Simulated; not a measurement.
Isoelectronic series with 27 electrons, all held in the configuration [Ar] 3d9, which need not be the ground one along the series. Calculated with a radial shooting solver on a logarithmic mesh with Libxc functionals: scalar-relativistic Kohn-Sham, PBEsol, spin-polarised, spherical densities, finite nucleus; open shells are filled with parallel spins first (spin-orbit coupling, left out, can overturn this in heavy ions); Fermi nuclear charge, rms radius of each element as measured or else 0.836 A^(1/3) + 0.57 fm. Total energies (hartree) and mean radii <r> (bohr):

ion    E (hartree)  3d down    3d up  3p down   3p up
Cf71+  -27940.5332   0.1228   0.1228   0.1357  0.1356
Es72+  -28631.3987   0.1213   0.1212   0.1339  0.1338
Fm73+  -29334.1808   0.1198   0.1197   0.1321  0.1321
Md74+  -30049.6256   0.1183   0.1183   0.1304  0.1304
No75+  -30777.7740   0.1169   0.1168   0.1287  0.1287
Lr76+  -31518.4114   0.1155   0.1154   0.1271  0.1271
Rf77+  -32272.7894   0.1141   0.1140   0.1255  0.1254
Db78+  -33040.7673   0.1127   0.1127   0.1239  0.1239
Sg79+  -33822.6765   0.1114   0.1114   0.1224  0.1223
Bh80+  -34618.8650   0.1101   0.1101   0.1208  0.1208
Hs81+  -35429.9642   0.1089   0.1088   0.1194  0.1193
Mt82+  -36254.8483   0.1076   0.1076   0.1179  0.1179
Ds83+  -37095.4573   0.1064   0.1064   0.1165  0.1164
Rg84+  -37952.6604   0.1052   0.1052   0.1151  0.1150
Cn85+  -38825.6362   0.1041   0.1041   0.1137  0.1137
Fl87+  -40622.4258   0.1018   0.1018   0.1110  0.1110
Mc88+  -41547.7853   0.1007   0.1007   0.1097  0.1097
Lv89+  -42490.7340  0.09967  0.09964   0.1084  0.1084
Ts90+  -43453.1224  0.09861  0.09858   0.1072  0.1072
Og91+  -44435.0761  0.09758  0.09755   0.1059  0.1059

Cost: 20 timed runs behind this took 0.18 to 0.22 s of wall time each (median 0.19 s), on one thread (processor not recorded).
